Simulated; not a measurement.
**Redistribution: C2HBrF2 + C2H2BrF → C2H2F2 + C2HBr2F**

Species: C2HBrF2 `F/C=C(\F)Br`, singlet; C2H2BrF `C=C(F)Br`, singlet; C2H2F2 (1,2-difluoroethene) `F/C=C/F`, singlet; C2HBr2F `F/C(Br)=C/Br`, singlet. The partners trade Br for H; both sit on C, so the bond types are kept.

Shapes, held fixed at every level: PBE0-D4/def2-TZVP. Programs: an electronic-structure code. Electronic energies: no zero-point or thermal term.

Question: Estimate ΔE of this reaction.

Answer: The highest level, CCSD(T)/def2-TZVPP, gives ΔE = +5.1 kJ/mol; the levels span +4.0 to +12.3. The column of differences is taken from that level and isn't an error. No measured value is set beside it here. Relativity is left out for Br. Outer-core shells of Br are correlated, in sets that cover them unevenly. Core time is wall time times threads, on shared x86 and Arm servers, and rough.

```
               level                   kind  ΔE (kJ/mol)  less CCSD(T)/def2-TZVPP core time (sum over the molecules)
       HF/def2-TZVPP           Hartree–Fock         +5.4                     +0.3                                  –
r2SCAN-D4/def2-TZVPP               meta-GGA        +12.3                     +7.2                               53 s
 B3LYP-D4/def2-TZVPP          global hybrid         +6.6                     +1.5                               46 s
  PBE0-D4/def2-TZVPP          global hybrid         +7.7                     +2.6                               35 s
   B2PLYP/def2-TZVPP          double hybrid         +6.9                     +1.8                               67 s
      MP2/def2-TZVPP    perturbation theory         +4.0                     -1.1                                  –
  CCSD(T)/def2-TZVPP  coupled cluster or CI         +5.1                      0.0                             17 min
```

Run times: 21 timed runs behind this (inputs of 6 atoms) took 0.65 s to 4.1 min of wall time each (median 6.5 s), on 2 to 4 threads of Arm Neoverse V2 or Intel Xeon Platinum 8488C (where recorded), plus one NVIDIA H100 GPU for one of the runs. Some hosts and some GPUs were shared with other jobs. The program was a development build.
